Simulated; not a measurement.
Values are calculated unless marked as measured or tabulated.
Db+, 104 electrons, occupied as [Rn] 5f14 6d2 7s2.

Code: a radial shooting solver on a logarithmic mesh with Libxc functionals. Model: non-relativistic Kohn-Sham, PBE, spin-polarised, spherical densities, point nucleus; open shells are filled with parallel spins first (spin-orbit coupling, left out, can overturn this in heavy ions); relativity is left out, which matters for an element this heavy.

Energy parts (hartree):
total: -35130.2493
kinetic: 35124.0950
electron-nucleus: -83317.6363
Hartree: 13604.4397
exchange-correlation: -541.1477

Orbitals (lengths in bohr, moments of r in powers of bohr; <r^-3> diverges for s and p1/2; r(90%) holds 90 % of the orbital's charge):
orbital  occ.  eigenvalue (hartree)  r(90%)  <r^-3>   <1/r>       <r^4>
1s down     1             -4858.130  0.0256       -   104.4   1.923e-07
1s up       1             -4858.130  0.0256       -   104.4   1.923e-07
2s up       1             -865.6866  0.0917       -   24.91  0.00002944
2s down     1             -865.6846  0.0917       -   24.91  0.00002944
2p up       3             -841.3051  0.0812   42510   24.96  0.00001811
2p down     3             -841.3035  0.0812   42510   24.96  0.00001811
3s up       1             -227.9899   0.215       -   9.925   0.0009084
3s down     1             -227.9893   0.215       -   9.925   0.0009084
3p up       3             -215.7028   0.207    9902   9.898   0.0007773
3p down     3             -215.7023   0.207    9902   9.898   0.0007773
3d up       5             -192.7375   0.185    1829   9.866   0.0004822
3d down     5             -192.7364   0.185    1829   9.866   0.0004822
4s up       1             -61.79541   0.437       -   4.616     0.01593
4s down     1             -61.79437   0.437       -   4.616     0.01593
4p up       3             -55.85363   0.438    2728   4.548     0.01593
4p down     3             -55.85248   0.438    2728   4.548     0.01593
4d up       5             -44.70325   0.436   471.2   4.417     0.01544
4d down     5             -44.70180   0.436   471.2   4.417     0.01544
4f up       7             -29.04320   0.421   130.3   4.225     0.01319
4f down     7             -29.04186   0.421   130.3   4.225     0.01319
5s up       1             -14.18908   0.862       -   2.230      0.2454
5s down     1             -14.18653   0.862       -   2.230      0.2454
5p up       3             -11.69023   0.895   723.9   2.144      0.2835
5p down     3             -11.68776   0.895   723.8   2.143      0.2834
5d up       5              -7.20452   0.982   108.7   1.953      0.4061
5d down     5              -7.20181   0.981   108.7   1.953      0.4053
6s up       1              -2.28945    1.94       -  0.9454       6.178
6s down     1              -2.25682    1.93       -  0.9507       6.077
5f up       7              -1.70942    1.30   19.60   1.539       1.304
5f down     7              -1.70209    1.30   19.69   1.543       1.273
6p up       3              -1.56464    2.17   112.9  0.8461       9.783
6p down     3              -1.52577    2.17   115.0  0.8513       9.661
6d up       2              -0.52014    3.21   9.045  0.5996       45.81
6d down     0              -0.47567    3.28   8.975  0.5950       50.39
7s up       1              -0.39756    4.97       -  0.3580       263.8
7s down     1              -0.37579    5.10       -  0.3476       292.6

The highest occupied level is 7s down at -10.226 eV. The configuration is held as typed, so some empty levels lie below it. The density falls to 0.001 e/bohr^3 at r = 4.87 bohr. For comparison, the ionisation energy in NIST's Atomic Spectra Database is 14 eV (theoretical). In exact Kohn-Sham theory the highest level is minus the ionisation energy, but local and semilocal functionals leave it too shallow, through self-interaction and a potential that decays too fast; potentials with the right tail come closer. The spin density at the nucleus is -0.447 e/bohr^3 (1s -0.007, 2s -0.044, 3s -0.058, 4s 0.006, 5s 0.162, 6s -2.192, 7s 1.686). Spin moment in Bohr magnetons: 2. The electron density at the nucleus is 8.393e+05 e/bohr^3. Virial ratio -V/T = 2.00018. Summed over all electrons, <r^2> = 81.44 bohr^2, which gives a Langevin (diamagnetic) susceptibility term of -64.5 x 10^-6 cm^3/mol.

Timing: the run behind this needed 0.38 s on one thread (processor not recorded).
